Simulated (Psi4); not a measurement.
Cr, charge +2, septet (a state made from the parent by changing its charge; the spin is typed). Cr²⁺ has only four valence electrons, so six unpaired spins need a hole in the 3p shell: this is a highly excited 3p⁵3d⁵ state, far above the 3d⁴ quintet ground state.

Psi4 was given this input:
```
memory 2 GB

molecule mol {
2 7
Cr    0.000000    0.000000    0.000000
}

set {
  basis def2-svp
  reference rohf
}

energy('scf')
print_variables()
```

Estimate the number of basis functions that HF/def2-SVP run with Psi4 returns for this input.

31

Predict the total energy from HF/def2-SVP.

-1041.0432 Eh

This energy belongs to the 3p-hole septet, not to the ground state of Cr²⁺.
